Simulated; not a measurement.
The gradient vanishes at this geometry of [GaF3]+.

```xyz
4

Ga    -0.2713    -0.1739    -0.0066
F     -1.6836    -1.0817    -0.0392
F      0.4829     1.4147    -0.4340
F      1.4720    -0.1591     0.4799
```
Charge +1, spin multiplicity 2.

Problem. Is this stationary point a minimum or a saddle point for B3LYP (VWN5)/def2-TZVP, unrestricted? Give the evidence from the Hessian.

Solution. Minimum. Vibrational wavenumbers (cm⁻¹): 105, 153, 284, 406, 616, 836. No other multiplicity that converged ends lower. At this point <S²> = 0.76.
